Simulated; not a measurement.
Q: All-electron atom: No+ in [Rn] 5f14 7s1. Method: Dirac Kohn-Sham, LB94 model potential, spin-unpolarised, spherical densities, finite nucleus; Fermi nuclear charge, rms radius 5.9 fm (estimated from 0.836 A^(1/3) + 0.57 fm); computed with a radial shooting solver on a logarithmic mesh with Libxc functionals.

Spin-orbit splittings of the eigenvalues, e(l+1/2) - e(l-1/2), with zeta = 2 splitting/(2l+1) and mean radii in bohr:

shell  occ.  splitting (eV)  zeta (eV)  <r> j=l-1/2  <r> j=l+1/2
2p        6            6532       4355      0.03794      0.04965
3p        6            1544       1029       0.1166       0.1375
3d       10           292.0      116.8       0.1178       0.1238
4p        6               ?          ?       0.2664       0.3058
4d       10           73.90      29.56       0.2989       0.3100
4f       14           20.87      5.963       0.2915       0.2967
5p        6           112.5      75.03       0.5586       0.6432
5d       10           16.35      6.541       0.7001       0.7288
5f       14           2.372     0.6777        1.027        1.068
6p        6           17.12      11.42        1.337        1.631
6d        0          0.8357     0.3343        2.562        2.728
7p        0           1.722      1.148        3.873        4.594

Estimate the 4p splitting.

A: 420.8 eV (zeta = 280.5 eV).

The run behind this needed 0.22 s on one thread (processor not recorded).
